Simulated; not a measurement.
Start from `[NH2][Hf]([OH])([OH])[F]` and change one atom or group to get `C[O][Hf]([NH2])([OH])[OH]`.

PBE0-D4/def2-TZVP geometries, multiplicity 1. Each molecule was computed in one conformer, which needn't be the lowest.

Elements past krypton have def2 core potentials.

```csv
property,`[NH2][Hf]([OH])([OH])[F]`
HOMO energy (B3LYP/def2-TZVPP) / eV,-6.98
HOMO–LUMO gap (PBE0/def2-TZVPP) / eV,7.12
HOMO energy (ωB97M-V/def2-TZVPP) / eV,-9.61
LUMO energy (B3LYP/def2-TZVPP) / eV,-0.44
HOMO energy (PBE0/def2-TZVPP) / eV,-7.23
size of the dipole moment (ωB97M-V/def2-TZVPP) / D,2.62
```

Q: Give the same properties after the change, and the shifts. (Best estimate.)

A: The calculation gave: 
| property | `C[O][Hf]([NH2])([OH])[OH]` | shift |
| --- | --- | --- |
| HOMO energy (B3LYP/def2-TZVPP) / eV | -6.60 | 0.38 |
| HOMO–LUMO gap (PBE0/def2-TZVPP) / eV | 6.94 | -0.18 |
| HOMO energy (ωB97M-V/def2-TZVPP) / eV | -9.21 | 0.40 |
| LUMO energy (B3LYP/def2-TZVPP) / eV | -0.22 | 0.22 |
| HOMO energy (PBE0/def2-TZVPP) / eV | -6.85 | 0.38 |
| size of the dipole moment (ωB97M-V/def2-TZVPP) / D | 0.91 | -1.71 |

With PBE0 the HOMO rises by 0.38 eV and the LUMO rises by 0.21 eV, so the gap narrows by about 0.17 eV. PBE moves the HOMO by 0.36 eV and ωB97M-V by 0.40 eV. Dipoles are sizes alone; their direction can turn.

B3LYP here is the variant with VWN-RPA as its local correlation; programs differ in this.

Positive LUMOs are unbound, so they and the gaps depend on the basis.

Wall times of runs on species here (9 to 13 atoms): PBE0-D4/def2-TZVPP single point (2 runs), 2 to 4.5 s each on 2 threads, plus one NVIDIA H100 GPU for one of the runs; PBE0-D4/def2-TZVP vibrational analysis, 2.5 min on one NVIDIA H100 GPU, with 2 threads. The processor was AMD EPYC 7R13 (where recorded). Some hosts and some GPUs were shared, and the program was a development build.
